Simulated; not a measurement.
Values are calculated unless marked as measured or tabulated.
Cm81+, 15 electrons, occupied as [Ne] 3s2 3p3. Level of theory: Dirac Kohn-Sham, relativistic LDA (MacDonald-Vosko exchange, VWN5 correlation), spin-unpolarised, spherical densities, finite nucleus; open shells fill j = l - 1/2 first; Fermi nuclear charge, rms radius 5.8153 fm (a radial shooting solver on a logarithmic mesh with Libxc functionals).

Unscreened Slater integrals over Kohn-Sham orbitals (eV). Large and small components are both included.

integral,value
"F0(3p3/2,3p3/2)",179.66
"F2(3p3/2,3p3/2)",88.303
"F0(3p3/2,3p1/2)",190.17
"G2(3p3/2,3p1/2)",86.191
"F0(3p3/2,3s1/2)",183.61
"G1(3p3/2,3s1/2)",117.02
"F0(3p3/2,2p3/2)",237.82
"F2(3p3/2,2p3/2)",64.151
"G0(3p3/2,2p3/2)",26.195
"G2(3p3/2,2p3/2)",28.668
"F0(3p1/2,3p1/2)",203.90
"F0(3p1/2,3s1/2)",195.19
"G1(3p1/2,3s1/2)",117.27
"F0(3p1/2,2p3/2)",263.28
"G2(3p1/2,2p3/2)",29.859
"F0(3s1/2,3s1/2)",188.45
"F0(3s1/2,2p3/2)",244.42
"G1(3s1/2,2p3/2)",25.792
"F0(2p3/2,2p3/2)",469.71
"F2(2p3/2,2p3/2)",222.96

Run time: the calculation behind this took 0.06 s of wall time on one thread (processor not recorded).
